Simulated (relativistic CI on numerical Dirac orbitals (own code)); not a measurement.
**Level scheme of Ra4+**

Calculated at this level of theory: Dirac-Coulomb-Breit CI, separate exchange-only KLI orbitals for each configuration, QED by a radiative potential, valence Slater integrals scaled by 0.85, P86 correlation energy added to each configuration (own radial code, finite nucleus).

Configurations in the expansion (outside the closed core [Xe] 4f14 5d10): 6s2 6p4, 6s 6p5, 6s2 6p3 6d, 6p6, 6s2 6p3 5f, 6s2 6p3 6f, 6s2 6p3 7s, 6s 6p4 6d, 6s2 6p3 7p, 6s2 6p2 5f 6d, 6s 6p4 6f, 6s2 6p3 7d, 6s2 6p3 8s, 6s2 6p3 8p, 6s2 6p3 5g, 6s2 6p3 8d, 6s 6p4 5f, 6s2 6p3 7f, 6s2 6p3 9s, 6s2 6p3 9p, 6s 6p4 7s, 6s2 6p2 5f 5g, 6s2 6p2 5f 7s, 6s2 6p2 6d 6f, 6s 6p3 6d 7s, 6s2 6p2 5f2, 6s2 6p 5f2 6d, 6s2 6p 5f3, 6s2 6p 5f2 6f, 6s2 6p 5f2 7s, 6s 6p2 5f2 6d, 6s2 6p2 6d2, 6s2 6p 6d3, 6s2 6p 5f 6d2, 6s2 6p 6d2 6f, 6s2 6p 6d2 7s, 6s 6p2 6d3. Double excitations out of closed p, d and f shells are left out; levels of such configurations are missing from the list, as are those of other unlisted configurations, and high levels can miss mixing partners. These lack a partner that the ground configuration has and come out too high: 6s2 6p3 7p, 6s 6p4 6f, 6s2 6p3 7d, 6s2 6p3 8s, 6s2 6p3 8p.

The lowest level is 6s2 6p4 3P_2, with 72 % of that term; Hund's rules for 6s2 6p4 give 3P with J = 2, in agreement.

| No. | Configuration | Term | J | E (cm⁻¹) | % | Lifetime (s) | jj configuration (%) |
| --- | --- | --- | --- | --- | --- | --- | --- |
| 1 | 6s2 6p4 | 3P | 2 | 0.0 | 72 |  | 6p3/2^2 (97) |
| 2 | 6s2 6p4 | 1S | 0 | 12716.5 | 53 | 2.21e+00 | 6p3/2^2 (96) |
| 3 | 6s2 6p4 | 3P | 1 | 49548.3 | 97 | 4.12e-04 | 6p1/2 6p3/2^3 (97) |
| 4 | 6s2 6p4 | 1D | 2 | 56294.9 | 71 | 6.56e-04 | 6p1/2 6p3/2^3 (96) |
| 5 | 6s2 6p4 | 3P | 0 | 112805.4 | 52 | 1.25e-04 | 6p3/2^4 (95) |
| 6 | 6p3(2D°) 6d | 3F° | 2 | 152429.6 | 28 | 3.64e-09 | 6p3/2 6d3/2 (93) |
| 7 | 6p3(4S°) 6d | 5D° | 1 | 154590.5 | 36 | 1.28e-09 | 6p3/2 6d3/2 (87) |
| 8 | 6p3(4S°) 6d | 5D° | 3 | 155131.8 | 31 | 2.91e-09 | 6p3/2 6d3/2 (75) |
| 9 | 6p3(2P°) 6d | 3P° | 0 | 156099.7 | 45 | 7.99e-08 | 6p3/2 6d3/2 (92) |
| 10 | 6p3(2P°) 6d | 3P° | 2 | 158351.4 | 29 | 5.49e-10 | 6p3/2 6d5/2 (75) |
| 11 | 6p3(2D°) 5f | 3G | 3 | 158831.3 | 34 |  | 6p3/2 5f5/2 (94) |
| 12 | 6p3(2P°) 6d | 3F° | 4 | 158902.5 | 40 |  | 6p3/2 6d5/2 (94) |
| 13 | 6p3(4S°) 5f | 5F | 4 | 161346.5 | 34 | 3.22e-06 | 6p3/2 5f5/2 (52) |
| 14 | 6p3(4S°) 5f | 5F | 2 | 163699.4 | 40 |  | 6p3/2 5f5/2 (90) |
| 15 | 6p3(4S°) 5f | 5F | 5 | 165109.0 | 42 | 2.43e-06 | 6p3/2 5f7/2 (93) |
| 16 | 6p3(4S°) 5f | 5F | 1 | 165399.1 | 46 | 6.01e-07 | 6p3/2 5f5/2 (91) |
| 17 | 6p3(2P°) 5f | 3D | 3 | 166098.5 | 34 | 1.34e-06 | 6p3/2 5f7/2 (92) |
| 18 | 6p3(4S°) 6d | 3D° | 1 | 172223.1 | 24 | 6.95e-10 | 6p3/2 6d5/2 (63) |
| 19 | 6p3(4S°) 5f | 3F | 4 | 174248.8 | 34 | 1.31e-06 | 6p3/2 5f7/2 (52) |
| 20 | 6s2 6p3 6d | 3D° | 3 | 174454.7 | 26 | 7.93e-11 | 6p3/2 6d5/2 (67) |
| 21 | 6p3(4S°) 5f | 3F | 2 | 177277.2 | 43 | 3.96e-07 | 6p3/2 5f7/2 (89) |
| 22 | 6p3(2P°) 7s | 3P° | 2 | 177546.2 | 31 | 2.20e-09 | 6p3/2 7s (75) |
| 23 | 6s 6p5 | 3P° | 2 | 182936.1 | 42 | 1.41e-10 | 6s 6p3/2^3 (42) |
| 24 | 6p3(4S°) 7s | 3S° | 1 | 185520.2 | 26 | 5.86e-11 | 6p3/2 7s (74) |
| 25 | 6p3(4S°) 6d | 3D° | 1 | 191182.9 | 26 | 3.71e-10 | 6p1/2 6p3/2^2 6d3/2 (48) |
| 26 | 6p3(4S°) 6d | 5D° | 0 | 199495.1 | 37 | 2.29e-09 | 6p1/2 6p3/2^2 6d3/2 (86) |
| 27 | 6p3(2D°) 6d | 3F° | 2 | 199698.3 | 45 | 9.78e-10 | 6p1/2 6p3/2^2 6d3/2 (92) |
| 28 | 6p3(2D°) 6d | 3D° | 1 | 201608.4 | 58 | 4.65e-10 | 6p1/2 6p3/2^2 6d3/2 (72) |
| 29 | 6p3(2D°) 6d | 3F° | 3 | 201983.6 | 53 | 7.99e-10 | 6p1/2 6p3/2^2 6d3/2 (53) |
| 30 | 6p3(2D°) 5f | 3G | 3 | 204022.9 | 44 | 6.66e-07 | 6p1/2 6p3/2^2 5f5/2 (88) |

Energies count from the lowest computed level; ° marks odd parity; lifetimes are radiative, by E1, M1, E2 decay to levels of this space only; some are left blank where a channel outside the calculation adds to the decay or the decay crosses a small, uncertain gap. Percentages are summed over parent terms; the parents shown are those of the largest component, closed shells are left out there. Filled j subshells are mostly left out of the jj labels.

The mean weight of the leading LS term, summed over parents, in these 30 levels is 43 %, and that of the leading jj configuration (from the same eigenvectors) 80 %, so jj coupling describes them better and the LS labels are nominal.

At this charge configurations can still be misplaced by up to about 7 % of their energy. Levels and lines within the n = 5 or 6 shells can be off by up to 10 % or somewhat more, and those that change n by about 2 %, since core polarisation is missing. Levels that differ in their count of f electrons can be misplaced by several ten thousand cm⁻¹, since the correlation energy of f electrons is missing or only estimated; rates across such gaps can be off by orders of magnitude.

LS names give the leading component of a level, which can be under half, so a name can repeat, a term be missing and a line seem to break the LS rules.

Cost: the calculation behind this needed 35 s of wall time on one thread of Arm Neoverse N1. The host was shared with other jobs, which can slow a run.
